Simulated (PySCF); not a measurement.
Spinor energies of Ra⁷⁸⁺ (radium, charge +78)

Start: [Ne]. Calculated with PySCF 2.14 in an even-tempered Gaussian basis (16 s from 17 bohr⁻², ratio 2.6; 14 p from 22 bohr⁻², ratio 2.6; 6 d from 23 bohr⁻², ratio 2.8; 3 f from 470 bohr⁻², ratio 2.8): generalised Hartree-Fock with the X2C-1e Hamiltonian and a Gaussian nucleus; spin-orbit coupling (SO) screened by Boettger's factors.

```json
{"spinor shell": "1s1/2", "electrons": "2", "ε, screened SO (eV)": "-112381.3", "weight of nominal j (screened SO)": "1.000", "rms radius, screened SO (bohr)": "0.0163"}
{"spinor shell": "2s1/2", "electrons": "2", "ε, screened SO (eV)": "-26742.6", "weight of nominal j (screened SO)": "1.000", "rms radius, screened SO (bohr)": "0.0650"}
{"spinor shell": "2p1/2", "electrons": "2", "ε, screened SO (eV)": "-26110.1", "weight of nominal j (screened SO)": "1.000", "rms radius, screened SO (bohr)": "0.0546"}
{"spinor shell": "2p3/2", "electrons": "4", "ε, screened SO (eV)": "-22933.3", "weight of nominal j (screened SO)": "1.000", "rms radius, screened SO (bohr)": "0.0631"}
```

| quantity | screened SO |
| --- | --- |
| E (hartree) | -16371.73907 |
| M_J | 0 |
| ⟨J²⟩ | 0.000 |
| ⟨L²⟩ | 0.077 |
| ⟨S²⟩ | 0.077 |

Breit and QED terms are absent; they matter most for the inner s and p1/2 levels.

Densities and radii are taken from the X2C orbitals without a picture-change correction, which distorts them close to the nucleus.
